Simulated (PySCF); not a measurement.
C2H7FSi3, SMILES F[SiH2]C#C[SiH2][SiH3].

Geometry optimised at PBE-D3(BJ)/def2-SVP. The structure was generated by enumeration, and PubChem lists no compound with its InChIKey, so it may never have been made.

Two levels are set side by side: PBE/def2-TZVP (PySCF) and CAM-B3LYP/def2-TZVP (PySCF). Same geometry, gas phase. Differences are taken from unrounded values.

```
quantity                     CAM-B3LYP    PBE  PBE minus CAM-B3LYP
---------------------------  ---------  -----  -------------------
orbital gap (eV)                  8.99   4.68                -4.30
highest occupied level (eV)      -9.32  -6.98                 2.34
lowest empty level (eV)          -0.33  -2.30                -1.96
dipole moment (D)                 1.60   1.51                -0.08
mean polarisability (bohr³)      106.7  114.1                  7.5
```

PBE's occupied levels lie high since its potential decays too fast outside the molecule; exact exchange lowers them and widens the gap. Loosely held outer electrons make PBE densities more polarisable. Differences between two approximate levels are no errors against the true value.

Rough cost on one machine, each run with all the roots and properties that it gave: CAM-B3LYP against PBE within a factor of 2.
